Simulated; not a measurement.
Task: Coherent X-ray form factor from a spherical all-electron density. Calculated with a radial shooting solver on a logarithmic mesh with Libxc functionals: Dirac Kohn-Sham, SOGGA, spin-unpolarised, spherical densities, finite nucleus; Fermi nuclear charge, rms radius of each element as measured or else 0.836 A^(1/3) + 0.57 fm.

sin(theta)/lambda (1/angstrom),f0 (electrons)
0.05,90.975
0.1,88.137
0.15,84.075
0.2,79.448
0.25,74.780
0.3,70.380
0.4,62.764
0.5,56.552
0.6,51.321
0.8,42.879
1,36.448
1.25,30.235
1.5,25.273
2,18.339

The species is in the configuration that NIST lists as its ground one. Which atom or ion scatters so?

Result: The plutonium ion Pu2+, [Rn] 5f6. Extrapolating in s^2 from the first two rows gives f0(0) = 91.9, near the electron count 92; among species with that count, the fall with angle is slower the higher Z, and the table is that of Z = 94; from so few rows the species is fixed only to a neighbour or two.

Run time: the run behind this took 0.26 s (wall time) on one thread (processor not recorded).
